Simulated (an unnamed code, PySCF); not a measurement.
Breaking the Ga1–H2 bond in ClFGaH (SMILES [F][GaH][Cl]) (multiplicity 1 held, fragments rigid). Energies count from the point at 1.542 Å.
Geometry at that point (charge 0, multiplicity 1):
| atom | x (Å) | y (Å) | z (Å) |
|---|---|---|---|
| Ga | -0.4204 | 0.0949 | -0.3452 |
| H | -1.6104 | -0.4186 | -1.1800 |
| F | -0.0046 | 1.7996 | -0.3318 |
| Cl | 0.8637 | -1.1012 | 0.8746 |

R- and RO- levels are restricted; in cc, def2 and unpolarised 6-31G sets they are followed outwards from rest. Unrestricted levels (U-) break spin symmetry where that is lower. Active spaces are followed from a long bond inwards. Curves can end on different states.

Cores are frozen in the correlated methods. Filled d and f shells under p-block atoms count as core. Rows in LANL2DZ carry no dispersion term and start afresh at each structure. LANL2DZ brings its own core potentials from Na on.

Codes used: unnamed code; PySCF for LANL2DZ rows. Values without a source in brackets are computed.

```json
[
 {"level": "U-HF/LANL2DZ", "energy at R = 4.933 Å (eV)": "2.675"},
 {"level": "U-PBE/def2-TZVPP", "energy at R = 4.933 Å (eV)": "3.367"},
 {"level": "R-r2SCAN/def2-TZVPP", "energy at R = 4.933 Å (eV)": "5.058"},
 {"level": "U-r2SCAN/def2-TZVPP", "energy at R = 4.933 Å (eV)": "[?]"},
 {"level": "R-SCS-MP2/def2-TZVPP", "energy at R = 4.933 Å (eV)": "[?]"},
 {"level": "R-CCSD/def2-TZVPP", "energy at R = 4.933 Å (eV)": "4.012"},
 {"level": "SC-NEVPT2 on CASSCF(2,2)/def2-TZVPP", "energy at R = 4.933 Å (eV)": "3.367"},
 {"level": "FIC-NEVPT4(SD) on CASSCF(2,2)/def2-TZVPP", "energy at R = 4.933 Å (eV)": "3.549"},
 {"level": "FIC-MRCISD+Q on CASSCF(2,2)/def2-TZVPP", "energy at R = 4.933 Å (eV)": "3.579"}
]
```

At this distance restricted CCSD ends too high (4.012 eV against 3.579 eV from FIC-MRCISD+Q), which is a failure of the method on a closed-shell reference and not the bond's true energy.

Problem. What belongs in the gaps?

Solution. 
- U-r2SCAN/def2-TZVPP, energy at R = 4.933 Å (eV): 3.453
- R-SCS-MP2/def2-TZVPP, energy at R = 4.933 Å (eV): 4.320

Doubts at one or more of the structures used: a spin-contaminated determinant (U-HF/LANL2DZ, U-PBE/def2-TZVPP, U-r2SCAN/def2-TZVPP); a restricted determinant that unrestricted orbitals would lower (R-r2SCAN/def2-TZVPP, R-SCS-MP2/def2-TZVPP, R-CCSD/def2-TZVPP); other coupled-cluster roots lie near (R-CCSD/def2-TZVPP).
